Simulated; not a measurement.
Valence configurations of Bk+ (all share [Rn]). Method: scalar-relativistic Kohn-Sham, BLYP, spin-polarised, spherical densities, point nucleus; open shells are filled with parallel spins first (spin-orbit coupling, left out, can overturn this in heavy ions); computed with a radial shooting solver on a logarithmic mesh with Libxc functionals. Energies are relative to 5f9 7s1; eigenvalues in eV for spin up.

valence,E (eV),moment (Bohr magnetons),e(5f),e(6d),e(7p),e(7s)
5f9 7s1,0.000,6,-10.935,-,-,-9.611
5f8.5 7s1 7p0.5,2.043,7,-14.382,-,-6.111,-10.821
5f8 7s1 7p1,5.264,8,-17.971,-,-6.851,-11.974
5f8 6d1 7s1,2.353,8,-15.057,-8.213,-,-10.451
5f7 6d2 7s1,6.776,10,-19.343,-9.458,-,-11.133
5f8 6d1 7p1,7.159,8,-16.612,-9.363,-6.490,-
5f7.5 6d1.5 7s1,4.295,9,-17.182,-8.844,-,-10.809
5f8.5 6d0.5 7s1,0.930,7,-12.971,-7.561,-,-10.054
5f8.5 7s1.5,0.099,6,-13.629,-,-,-10.182
5f7.5 6d2.5,6.357,9,-15.863,-8.032,-,-

NIST lists [Rn] 5f9 7s1 as the ground configuration; this level of theory agrees among the configurations tried. The energies are those of spherical high-spin densities, not of single terms.

Time and hardware: 10 timed runs behind this took 0.52 to 0.57 s of wall time each (median 0.54 s), on one thread (processor not recorded).
